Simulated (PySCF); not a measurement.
Al2(mu-OMe)2(F)4 (C2H6Al2F4O2), SMILES C[O][Al]([F])[F].C[O][Al]([F])[F] (of the two monomers; the molecule is their bridged dimer), neutral, multiplicity 1.

Coordinates come from a PBE-D3(BJ)/def2-SVP optimisation. The isomer is the one that the SMILES or the coordinates give; other isomers of the formula were not compared. Other conformers were not sampled.

Level of theory: PBE-D3(BJ)/def2-SVP run with PySCF.

Frequencies are harmonic and unscaled.

### Question
Give all harmonic wavenumbers and intensities. (An estimate is asked for; the answer gives what the named calculation found.)

### Answer

| mode | ν (cm⁻¹) | IR (km/mol) | moving atoms (share of kinetic energy) |
|---|---|---|---|
| 1 | 54 | 9.9 | C 51 %, H 23 %, F 22 % |
| 2 | 60 | 3.3 | F 67 %, O 17 % |
| 3 | 65 | 0.0 | F 52 %, C 30 %, H 16 % |
| 4 | 90 | 0.0 | F 76 %, H 24 % |
| 5 | 92 | 0.0 | H 89 % |
| 6 | 95 | 0.9 | H 74 %, F 24 % |
| 7 | 123 | 0.0 | C 35 %, F 35 %, H 29 % |
| 8 | 156 | 9.6 | C 52 %, H 30 %, F 13 % |
| 9 | 169 | 0.0 | F 90 % |
| 10 | 188 | 0.0 | F 64 %, Al 31 % |
| 11 | 193 | 53.9 | F 56 %, O 18 %, C 12 %, Al 11 % |
| 12 | 239 | 55.3 | F 68 %, Al 19 %, O 11 % |
| 13 | 250 | 0.0 | O 70 %, F 16 % |
| 14 | 326 | 0.0 | Al 70 %, F 13 %, O 9 % |
| 15 | 338 | 38.9 | O 55 %, F 27 %, Al 11 % |
| 16 | 354 | 0.0 | Al 32 %, F 28 %, O 19 %, C 17 % |
| 17 | 487 | 0.0 | C 27 %, F 26 %, O 24 %, Al 16 % |
| 18 | 544 | 0.0 | O 76 %, Al 15 % |
| 19 | 568 | 217.7 | Al 60 %, C 17 %, O 15 % |
| 20 | 605 | 71.0 | O 55 %, F 34 % |
| 21 | 796 | 365.0 | F 46 %, Al 44 %, O 9 % |
| 22 | 813 | 0.0 | F 51 %, Al 47 % |
| 23 | 914 | 0.0 | Al 52 %, F 48 % |
| 24 | 924 | 214.2 | Al 54 %, F 46 % |
| 25 | 1063 | 556.1 | O 53 %, C 43 % |
| 26 | 1114 | 0.0 | O 56 %, C 36 % |
| 27 | 1137 | 6.0 | H 76 %, C 18 % |
| 28 | 1139 | 0.0 | H 72 %, C 19 %, O 9 % |
| 29 | 1165 | 0.0 | H 73 %, C 19 % |
| 30 | 1166 | 7.3 | H 73 %, C 19 % |
| 31 | 1414 | 0.5 | H 89 %, C 8 % |
| 32 | 1417 | 0.0 | H 89 %, C 8 % |
| 33 | 1422 | 0.0 | H 97 % |
| 34 | 1423 | 16.8 | H 97 % |
| 35 | 1428 | 12.4 | H 96 % |
| 36 | 1429 | 0.0 | H 96 % |
| 37 | 2974 | 69.0 | H 98 % |
| 38 | 2975 | 0.0 | H 98 % |
| 39 | 3081 | 0.0 | H 90 %, C 10 % |
| 40 | 3082 | 16.9 | H 90 %, C 10 % |
| 41 | 3082 | 0.0 | H 90 %, C 10 % |
| 42 | 3082 | 8.7 | H 90 %, C 10 % |
